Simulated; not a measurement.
Isolated molecules relaxed with PBE0-D4/def2-TZVP; ΔE leaves out vibrations. CBS: MP2 limit from def2 TZ/QZ plus the TZ coupled-cluster correction, frozen cores. Functionals use def2-TZVPP. B3LYP here is the variant with VWN-RPA as its local correlation; programs differ in this. HSE06 is defined as in plane-wave codes. Each species was taken in one conformer, which may not be the lowest.

Reaction (redistribution): `CC(C)[O][AlH2]` + `BCOC` → `CO[CH2][AlH2]` + `BOC(C)C`

Question: Is it downhill or uphill in electronic energy at CCSD(T)/CBS, and by how much? (An estimate is asked.)

Answer: the program gave: Uphill: ΔE = +1.6 kcal/mol.

Question: What do these levels give: PBE-D4, revPBE-D4, B3LYP-D4, HSE06-D4, CAM-B3LYP-D4, ωB97X-V, revPBE, r2SCAN, HF/def2-SVP, CCSD(T)/def2-SVP, HF/def2-TZVPP, SCS-MP2/def2-TZVPP? (An estimate is asked.)

Answer: The calculation gave: PBE-D4 0.2, revPBE-D4 0.4, B3LYP-D4 1.7, HSE06-D4 1.0, CAM-B3LYP-D4 1.9, ωB97X-V 1.9, revPBE -0.2, r2SCAN 2.3, HF/def2-SVP 2.1, CCSD(T)/def2-SVP -1.6, HF/def2-TZVPP 3.8, SCS-MP2/def2-TZVPP 2.0 kcal/mol.

Largest T1 diagnostic among the species: 0.012.

From PBE to PBE0 (25 % exact exchange), in def2-TZVPP and without D4, ΔE moves by +1.0 kcal/mol. At CCSD(T), def2-SVP lies −3.2 kcal/mol from the extrapolated value and def2-TZVPP −0.3 kcal/mol.

Wall-clock times of runs on species here (11 to 14 atoms): revPBE-D4/def2-TZVPP single point (4 runs), 1.8 to 2.7 s each; PBE0-D4/def2-TZVPP single point (4 runs), 2.9 to 4.2 s each; wB97X-V/def2-TZVPP single point (4 runs), 7 to 12 s each; CCSD(T)/def2-TZVPP single point (4 runs), 2 to 7.8 min each. They ran on 2 to 4 threads of Arm Neoverse V1 (where recorded). Some hosts were shared with other jobs. The program was a development build.
